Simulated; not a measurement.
Final energies of [Zn(OH)]+ ([OH][Zn+]) in kcal/mol relative to the state "singlet", each level at its own relaxed geometry (unnamed code in def2-TZVP; correlated levels with the program's default frozen cores; open shells unrestricted; singlets unrestricted at r2SCANh, unrestricted at CAM-B3LYP, restricted at MP2, restricted at CCSD(T)). These are local relaxations, not a global search.

The multiplicity alone is fixed; the levels may sit in different spatial states of the open shells.

CCSD(T) started from a stationary point reached with r2SCANh/def2-TZVP; MP2 started from a stationary point reached with r2SCANh/def2-TZVP, and so inherits that basin.

The structure taken as zero, at frozen-core CCSD(T)/def2-TZVP:

```xyz
3

Zn    -0.8854    -0.6886    -0.7365
O      0.4062    -0.1389     0.3260
H      0.4793     0.8274     0.4105
```
Charge +1, spin multiplicity 1.

| state | ends at CCSD(T) as | r2SCANh | CAM-B3LYP | MP2 | CCSD(T) |
|---|---|---|---|---|---|
| singlet | bonds of the start (Cs) | 0.0 | 0.0 | 0.0 | 0.0 |
| triplet | bonds of the start (Cs) | 29.5 | 31.3 | 43.1 | ___ |

### Question
Estimate the withheld CCSD(T) energies.

### Answer

- triplet, CCSD(T): 36.9

Frozen core orbitals: 6, fewer than the noble-gas cores hold.
